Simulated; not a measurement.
Candidate structures and what became of them. BF4. Multiplicity 2 throughout.

Level of theory: PBE-D3(BJ)/def2-TZVP, unrestricted as run.

```csv
,start,first stationary point,final structure,point group,ΔE (kcal/mol)
A,seesaw,minimum,"same bonds, tetrahedral",D2d,0.0
B,square planar,"first-order saddle (D4h; square planar; against the end: B–F 1.45 against 1.40 Å; sorted bond angles differing by up to 67°)","same bonds, tetrahedral",D2d,0.0
C,tetrahedral,minimum,"same bonds, tetrahedral",D2d,0.0
D,square pyramidal with the centre at the apex,"first-order saddle (D4h; square planar; against the end: B–F 1.45 against 1.40 Å; sorted bond angles differing by up to 67°)","same bonds, tetrahedral",D2d,0.0
E,trigonal monopyramidal,minimum,"same bonds, tetrahedral",D2d,0.0
```

A symmetric start tends to keep its symmetry and may stop on a saddle point; such points were followed down their imaginary modes. ΔE is the electronic energy of the final structure above the lowest one found. Bonds are judged by distance (1.2 times the sum of covalent radii, 1.32 for bridging hydrogen, 1.5 where pieces are held stiffly; atoms across a flat four-ring of two O, N, S or halogen bridges, and doubly bridged s-block atoms, are not joined). A few starts can't show that the lowest structure is among them.
